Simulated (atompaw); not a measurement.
# Before and after: PAW (atompaw) potential for polonium

- Element: polonium (Po)
- Generator: atompaw 4.2.0.5
- Type: PAW
- Functional: PBE
- Relativity: scalar-relativistic
- Frozen core: [Xe] 4f14
- Valence charge: 16
- Reference configuration: 5d10 6s2 6p4
- Partial waves: 6s (bound): rc 2.50 bohr; 6s channel at 1.85 Ry: rc 1.65 bohr; 6p (bound): rc 2.50 bohr; 6p channel at 1.5 Ry: rc 2.50 bohr; 5d (bound): rc 1.15 bohr; 5d channel at -2.05 Ry: rc 1.15 bohr
- Local potential: bessel scheme, radius 2.00 bohr
- Core correction: smooth core density matched at 1.75 bohr
- Augmentation charge: gaussian compensation charge, radius 2.25 bohr; PAW radius 2.50 bohr; waves and projectors: custom rrkj gramschmidtortho

Change: core [Kr] 4d10 4f14 5s2, valence charge 22; reference 5p6 5d10 6s2 6p2.5; waves now 6s (bound): rc 1.90 bohr; 6s channel at -0.5 Ry: rc 1.90 bohr; 5p (bound): rc 1.10 bohr; 6p (bound): rc 1.90 bohr; 5d (bound): rc 1.90 bohr; 5d channel at 0.9 Ry: rc 1.90 bohr; local potential bessel scheme, radius 1.80 bohr; core correction smooth core density matched at 1.50 bohr; augmentation gaussian compensation charge, radius 1.55 bohr; PAW radius 1.90 bohr; waves and projectors: custom rrkj gramschmidtortho.

Cutoffs: the cutoffs (Ry, on a coarse ladder) from which the occupation-weighted sum of valence levels, in a spherical-Bessel basis at the reference potential, stays within 10 and 1 mRy of its value at 400 Ry; they do not see the model core or the augmentation charge, which bear on the density cutoff.

Q: What does the change do?

A: The potential gets softer (90 Ry and 160 Ry → 70 Ry and 140 Ry); neither file shows a bound ghost. Several settings change at once here, so the effects cannot be laid on one of them.

| quantity | base | changed |
| --- | --- | --- |
| cutoff, loose | 90 Ry | 70 Ry |
| cutoff, tight | 160 Ry | 140 Ry |
| loose cutoff by channel (10 mRy a level) | s 6 Ry, p 6 Ry, d 70 Ry | s 8 Ry, p 60 Ry, d 30 Ry |
| bound ghosts | none | none |
| lowest overlap eigenvalue by channel | s 0.23, p 0.51, d 0.85 | s 0.41, p 0.47, d 0.81 |

 The cutoffs see the waves, projectors and local potential, not the compensation charge or the core.

Of two timed runs behind this, the shorter took 4.2 s of wall time and the longer 7 s, on one thread (processor not recorded).
